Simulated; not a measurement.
Reactions of GaH3O (`[OH][GaH2]`).

Calculated with an electronic-structure code (gas phase, PBE0-D4/def2-TZVP geometries, no zero-point term in ΔE). CCSD(T)/CBS is the MP2 limit (def2-TZVPP, def2-QZVPP) plus CCSD(T) − MP2 in def2-TZVPP, frozen cores. This one scheme is used for every species. Double bonds are as drawn, so ΔE can hold a change between cis and trans. DFT in def2-TZVPP. Elements past krypton have def2 core potentials. For Ga, Ge, I, Se outer-core shells are correlated without core-valence functions, which leaves a few kJ/mol of doubt a bond. Scalar relativity is left out up to krypton. One conformer a species, not always the lowest. Close contacts that the SMILES don't draw, and that count in the energies: O···Ga 2.22 Å in `C[C](C)([GaH2])CO`; Ga···O 2.24 Å in `O[SiH2][CH2][GaH2]`.

| reaction | B2PLYP (kJ/mol) | CCSD/CBS(def2) (kJ/mol) | r2SCAN-D4 (kJ/mol) | ωB97X-V (kJ/mol) | CCSD(T)/CBS(def2) (kJ/mol) |
| --- | --- | --- | --- | --- | --- |
| `[OH][GaH2]` + `F/C=C(/F)I` → `F/C=[C](/F)[GaH2]` + `OI` | 158 | 156 | 161 | 154 | 156 |
| `[OH][GaH2]` + `CC(C)([SiH3])S` → `[OH][GaH][SH]` + `CC(C)[SiH3]` | -146 | -144 | -145 | -138 | -140 |
| `[OH][GaH2]` + `BOC(C)C` → `CC(C)[O][GaH][OH]` + BH₃ | 99 | 92 | 100 | 96 | 92 |
| `[OH][GaH2]` + `[GeH3][I]` → `[OH][GaH][GeH3]` + HI | 43 | 43 | 41 | 45 | 41 |
| `[OH][GaH2]` + HI → `[GaH2][I]` + H₂O | -68 | -77 | -71 | -68 | -76 |
| `[OH][GaH2]` + H₂ → `[GaH3]` + H₂O | 56 | 49 | 59 | 52 | 54 |
| 2 `[OH][GaH2]` → `[GaH2][GaH2]` + hydrogen peroxide | 450 | 450 | 438 | 435 | 448 |
| `[OH][GaH2]` + `CC(C)CO` → `C[C](C)([GaH2])CO` + H₂O | 81 | 65 | 72 | 73 | 61 |
| `[OH][GaH2]` + `C[SiH2]O` → `O[SiH2][CH2][GaH2]` + H₂O | 55 | 40 | 46 | 47 | 38 |
| `[OH][GaH2]` + `CO[SiH](F)[SeH]` → `[OH][GaH][SeH]` + `CO[SiH2]F` | -50 | -47 | -43 | -43 | -46 |

Largest T1 diagnostic: 0.015, for `[OH][GaH2]`.

Wall times of runs on species here (2 to 17 atoms): PBE0-D4/def2-TZVPP single point (26 runs), 0.05 to 13 s each on 2 to 4 threads, plus one NVIDIA H100 GPU for 3 of the runs; PBE0-D4/def2-TZVP vibrational analysis (22 runs), 0.15 s to 2.8 min each on 2 to 4 threads, plus one NVIDIA H100 GPU for one of the runs. They ran on various AMD EPYC, Arm Neoverse and Intel Xeon processors (where recorded). Some hosts and some GPUs were shared with other jobs. The program was a development build.
